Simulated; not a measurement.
Reactions of C$_{2}$H$_{6}$BFO (`BOC(C)F`).

Computed with an electronic-structure code on PBE0-D4/def2-TZVP structures; ΔE is electronic, products minus reactants. CBS: MP2 limit from def2 TZ/QZ plus the TZ coupled-cluster correction, frozen cores. This one scheme is used for every species, atoms too. DFT in def2-TZVPP. No spin–orbit coupling; open shells (•) take unrestricted orbitals. Spin–orbit coupling would lower the free atoms: a little for B, C, F, O. def2 core potentials past Kr. Bonds to I, Sn are less sure, by a few kJ/mol each and by 10 to 20 or more in all where they break to atoms, as the def2 sets lack core-valence functions. One conformer a species, not always the lowest.

| reaction | B2PLYP (kJ/mol) | MP2/CBS(def2) (kJ/mol) |
| --- | --- | --- |
| `BOC(C)F` + `NCS` → `BSCN` + `CC(O)F` | 31 | 26 |
| `BOC(C)F` → `CCOBF` | -193 | -199 |
| `BOC(C)F` + `[NH2][Al]([OH])[SiH3]` → `C[O][Al]([NH2])[SiH3]` + `BOCF` | 83 | 94 |
| `BOC(C)F` + `[SH][SnH3]` → `C[S][SnH3]` + `BOCF` | 44 | 40 |
| `BOC(C)F` + `CCN` → `BNCC` + `CC(O)F` | -21 | -23 |
| `BOC(C)F` + HI → `CC(F)I` + `BO` | 3 | -12 |
| `BOC(C)F` + H₂ → `BOCF` + CH₄ | -47 | -38 |
| `BOC(C)F` → B• + 2 C• + F• + 6 H• + O• | 4289 | 4401 |
| `BOC(C)F` + `FCF` → `CC(F)C(F)F` + `BO` | -24 | -31 |
| `BOC(C)F` + HCl → `BOC(F)Cl` + CH₄ | 30 | 33 |

Task: Give the CCSD(T)/CBS values in the same order. (An estimate is asked.)

Result: Computed: 29, -192, 89, 43, -21, -2, -40, 4315, -29, 35 kJ/mol.

Largest T1 diagnostic: 0.014, for B•.

Wall times of runs on species here (2 to 13 atoms): PBE0-D4/def2-TZVPP single point (21 runs), 0.05 to 10 s each; PBE0-D4/def2-TZVP relaxation (21 runs), 0.15 s to 2 min each; PBE0-D4/def2-TZVP vibrational analysis (19 runs), 0.15 s to 3.9 min each; CCSD(T)/def2-TZVPP single point (21 runs), 0.1 s to 6 min each. They ran on 2 to 4 threads of various Arm Neoverse and Intel Xeon processors (where recorded). Some hosts were shared, and the program was a development build.
